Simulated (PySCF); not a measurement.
# Ionisation energy of At⁸¹⁺ by level of theory

At⁸¹⁺ [He] 2s2 (1S) → At⁸²⁺ [He] 2s1 (2S), as a difference of total energies. All numbers are calculated (PySCF 2.14, the spin-free X2C one-electron Hamiltonian (Gaussian nucleus), in an uncontracted even-tempered set (18 s from 68 bohr⁻², ratio 2.2; 8 p from 100 bohr⁻², ratio 2.4; 5 d from 310 bohr⁻², ratio 2.4; 5 f from 460 bohr⁻², ratio 2.4; 4 g from 700 bohr⁻², ratio 2.4)). Correlated levels: nothing frozen; virtual orbitals above 40 to 60 times the deepest correlated orbital energy dropped. The calculations carry no spin-orbit coupling.

```tsv
method	ionisation energy (eV)
UHF	26775.0
LDA	26761.2
PBE	26786.6
PBE0	26784.0
r2SCAN	26772.0
B3LYP	26782.4
M06	26774.5
MP2 (all electrons)	26779.2
SCS-MP2 (all electrons)	26780.0
```

Task: How much does correlation contribute at MP2 (all electrons)?

Result: 26779.2 − (26775.0) = 4.2 eV, measured against UHF.

For this ion Breit and QED terms and the two-electron picture change, all absent here, outweigh the differences among the correlated methods.

For comparison: 26730 ± 160 eV (theoretical estimate listed by NIST; NIST Atomic Spectra Database, ionization energies).
